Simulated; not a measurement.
All numbers were calculated with an electronic-structure code.

C$_{2}$H$_{8}$NSb (`NC[CH2][SbH2]`) at its PBE0-D4/def2-TZVP geometry, where that method's forces vanish. The species carries charge 0 and has multiplicity 1. Sb: def2 effective core potential.

| atom | x (Å) | y (Å) | z (Å) |
| --- | --- | --- | --- |
| N1 | -0.2905 | -1.5691 | -1.1114 |
| C2 | -0.1035 | -0.6541 | 0.0069 |
| C3 | 0.1797 | 0.7449 | -0.4989 |
| Sb4 | 0.6082 | 2.2052 | 1.0405 |
| H5 | -0.3995 | -2.5201 | -0.7806 |
| H6 | -1.1344 | -1.3356 | -1.6211 |
| H7 | 0.7532 | -1.0097 | 0.5871 |
| H8 | -0.9569 | -0.6206 | 0.7019 |
| H9 | 1.0344 | 0.7359 | -1.1798 |
| H10 | -0.6734 | 1.1396 | -1.0599 |
| H11 | 1.6805 | 1.1690 | 1.8817 |
| H12 | -0.6977 | 1.7146 | 2.0336 |

(1) For each bond, give half the difference of the two atoms' forces along it (eV/Å; positive pushes the atoms apart) under PBE-D4, r2SCAN-D4, B3LYP-D4, ωB97M-V in def2-TZVPP. (Estimate.)

## Answers

(1) The calculation gave: 
```
   bond  length (Å)  PBE-D4  r2SCAN-D4  B3LYP-D4  ωB97M-V
  N1–C2       1.457    0.12       0.20      0.25     0.24
  N1–H5       1.013    0.23       0.00     -0.06    -0.08
  N1–H6       1.013    0.24       0.00     -0.04    -0.07
  C2–C3       1.514   -0.04       0.05      0.09     0.18
  C2–H7       1.094    0.11      -0.06     -0.12    -0.13
  C2–H8       1.101    0.09      -0.05     -0.11    -0.14
 C3–Sb4       2.165    0.19       0.12      0.23    -0.12
  C3–H9       1.093    0.10      -0.04     -0.12    -0.08
 C3–H10       1.095    0.11      -0.03     -0.11    -0.07
Sb4–H11       1.712    0.24       0.03      0.07    -0.14
Sb4–H12       1.712    0.23       0.03      0.07    -0.14
```

B3LYP here is the variant with VWN-RPA as its local correlation; programs differ in this.

Wall-clock times of runs on this molecule (12 atoms): PBE-D4/def2-TZVPP single point, 3.2 s; PBE0-D4/def2-TZVPP single point, 3.7 s; r2SCAN-D4/def2-TZVPP single point, 6.5 s; B97M-V/def2-TZVPP single point, 12 s; PBE0-D4/def2-TZVP relaxation, 30 s; PBE0-D4/def2-TZVP vibrational analysis, 3.1 min. They ran on 4 threads of Arm Neoverse V1. The hosts were shared with other jobs. The program was a development build.
